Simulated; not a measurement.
C₃H₄N₂, SMILES c1cn[nH]c1.

Coordinates come from a B3LYP-D3(BJ)/def2-SVP optimisation.

Two levels are set side by side: PBE/def2-SVPD and PBE0/def2-SVPD. Energy differences of separate SCF runs at the same geometry; the states with an electron removed or added have multiplicity 2 and 2. Differences are taken from unrounded values.

```json
[
 {"quantity": "vertical ionisation energy (eV)", "PBE0": "9.48"},
 {"quantity": "vertical singlet–triplet gap (eV)", "PBE0": "4.65"}
]
```

Q: What does PBE give, and how far is it from PBE0? (An estimate is asked for; the answer gives what the named calculation found.)

A: 
```
quantity                            PBE  PBE minus PBE0
---------------------------------  ----  --------------
vertical ionisation energy (eV)    9.53            0.05
vertical singlet–triplet gap (eV)  4.82            0.16
```
